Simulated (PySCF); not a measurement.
**C$_{6}$H$_{4}$ (charge 0, multiplicity 1)**

These are B3LYP-D3(BJ)/def2-TZVP in PySCF 2.14.0 values and carry that method's errors. In this run the bonds changed from the drawn structure [c]1c[c]ccc1.

```
Quantity                               Result
-------------  ------------------------------
HOMO                                 -6.55 eV
dipole moment                          0.10 D
LUMO                                 -1.13 eV
HOMO–LUMO gap                         5.42 eV
total energy                      -6285.68 eV
cost           around 80 core-seconds (rough)
```

```xyz
10

C      0.8679     0.7471     0.0036
C      1.8872    -0.1273    -0.0179
C      0.7594    -0.8568    -0.0194
C     -0.5902    -1.1257    -0.0120
C     -1.3020     0.0879     0.0124
C     -0.4333     1.1947     0.0215
H      2.9673    -0.2003    -0.0278
H     -1.0326    -2.1102    -0.0231
H     -2.3846     0.1609     0.0231
H     -0.7391     2.2297     0.0396
```
